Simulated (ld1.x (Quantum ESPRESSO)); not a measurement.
# PBE RRKJ dataset for cerium, scalar-relativistic all-electron reference.

| Item | Value |
| --- | --- |
| Element | Ce (Z = 58) |
| Generator | ld1.x (Quantum ESPRESSO) 7.5 |
| Type | norm-conserving RRKJ (Kleinman–Bylander form) |
| Functional | PBE |
| Relativity | scalar-relativistic |
| Frozen core | [Xe] |
| Valence charge | 4 |
| Reference configuration | 4f1 5d1 6s2 6p0 |
| Partial waves | 6s (bound): rc 3.65 bohr; 6p (bound, empty): rc 4.10 bohr; 4f (bound): rc 1.05 bohr; 5d (bound): rc 2.85 bohr |
| Local potential | the d channel |
| Core correction | none |

All-electron outer shells of the reference configuration (PBE, scalar-relativistic, ld1.x):

```tsv
shell	level (eV)	outermost node (bohr)	outermost maximum (bohr)
5s	-40.59	0.75	1.37
5p	-23.22	0.81	1.55
4f	-5.38	–	0.71
6s	-3.74	1.82	3.72
5d	-3.06	0.92	2.15
6p	-1.35	2.16	4.90
```

(1) Does this generation succeed?

## Answers

(1) No. ld1.x (Quantum ESPRESSO) 7.5 stopped with "compute_chi: n is too large": the Bessel-function wave could not be built (negative determinant in compute_phi), and the routine for χ then failed on it.

The calculation behind this lasted 0.64 s of wall time on one thread (processor not recorded).
